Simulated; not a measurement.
C3H9ClInN, SMILES `CC(C)[NH][InH][Cl]`, relaxed with RKS PBE0-D4/def2-TZVP from a GFN2-xTB geometry. The force threshold is 0.005 eV/Å; the program also tests the step.

The species carries charge 0 and has multiplicity 1. In takes the def2 core potential.

Start:

```xyz
15

C     1.123   -0.307   -1.158
C     0.466    0.729   -0.244
C    -0.939    1.058   -0.732
N     0.401    0.303    1.139
In   -0.887   -1.216    1.713
Cl    0.009   -2.508    3.397
H     1.187    0.062   -2.179
H     0.525   -1.226   -1.148
H     2.128   -0.543   -0.808
H     1.074    1.647   -0.270
H    -1.516    0.133   -0.814
H    -1.428    1.713   -0.013
H    -0.908    1.548   -1.702
H     1.328    0.018    1.452
H    -2.563   -1.410    1.366
```

```csv
step,energy (eV),largest force (eV/Å),largest move (Å)
1,-22438.4323,0.790,0.000
2,-22438.5123,0.459,0.081
3,-22438.5351,0.381,0.077
4,-22438.5470,0.166,0.106
5,-22438.5543,0.227,0.159
6,-22438.5569,0.160,0.062
7,-22438.5589,0.039,0.071
8,-22438.5600,0.051,0.056
9,-22438.5607,0.050,0.066
10,-22438.5615,0.074,0.141
11,-22438.5623,0.032,0.011
12,-22438.5628,0.037,0.033
13,-22438.5632,0.015,0.056
14,-22438.5633,0.014,0.057
15,-22438.5633,0.009,0.006
16,-22438.5634,0.005,0.007
17,-22438.5634,0.006,0.011
18,-22438.5634,0.004,0.005
```

End:

```xyz
15

C     1.262   -0.125   -1.329
C     0.461    0.594   -0.250
C    -0.947    0.887   -0.725
N     0.435   -0.162    0.984
In   -1.083   -1.034    1.934
Cl   -0.135   -2.236    3.711
H     1.339    0.482   -2.235
H     0.783   -1.075   -1.585
H     2.275   -0.342   -0.982
H     0.951    1.562   -0.062
H    -1.478   -0.044   -0.958
H    -1.518    1.431    0.033
H    -0.935    1.493   -1.633
H     1.354   -0.395    1.330
H    -2.764   -1.037    1.768
```

Hardware: 2 threads of an AMD EPYC 7R13 on a shared host and a share of an NVIDIA H100 80 GB. Wall time 48 s, peak host memory 0.91 GiB.
